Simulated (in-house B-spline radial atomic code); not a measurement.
At⁵⁺. Computed with a B-spline radial atomic code. Model: all-electron spherical atom, spin shells full or empty, radial basis limit, no spin-orbit coupling, Breit or QED, empty-state partial waves extrapolated as (l+1/2)^-4, RPA, G0W0 and static COHSEX of the highest shell as one setting changes (uncorrelated shells keep exact exchange).

Without the two-electron picture change, core correlation of heavy ions comes too large.

Given: element At; charge 5; filled core Xe; hamiltonian one-electron scalar X2C; mean-field start r2SCAN; highest l of empty states 9; nuclear rms radius 5.5391 fm; highest mean-field shell 6s.

Shell: 4f 7 7, 5d 5 5, 6s 1 1 (electrons up and down).

```
natural log step of frequency grid  RPA correlation energy (hartree)  G0W0 level (eV)  G0W0 minus most complete (meV)  RPA minus most complete (millihartree)  linearised minus solved G0W0 (meV)
                              0.25                           -7.2698          -74.834                               0                                       0                                10.4
                               0.4                           -7.2698          -74.834                               0                                       0                                10.4
                               0.6                           -7.2698          -74.834                               0                                       0                                10.4
                               0.9                           -7.2698          -74.834                            -0.1                                       0                                10.4
                               1.3                           -7.2706          -74.832                             1.4                                    -0.9                                11.6
                               1.8                                 ?                ?                               ?                                       ?                                   ?
                               2.5                                 ?                ?                               ?                                       ?                                   ?
                               3.5                           -7.2454          -74.781                            52.8                                    24.4                                27.2
```

Task: What follows for natural log step of frequency grid = 2.5?

Result: RPA correlation energy -7.2824 hartree; G0W0 level -74.795 eV; G0W0 minus most complete 39 meV; RPA minus most complete -12.6 millihartree; linearised minus solved G0W0 9.3 meV.

Task: What follows for natural log step of frequency grid = 1.8?

Result: RPA correlation energy -7.2517 hartree; G0W0 level -74.828 eV; G0W0 minus most complete 6 meV; RPA minus most complete 18.1 millihartree; linearised minus solved G0W0 9.8 meV.

Timing: 8 timed runs behind this took 1.4 to 5.6 s of wall time each (median 2.1 s), on one thread of Arm Neoverse V1. The hosts were shared, so the times are rough.
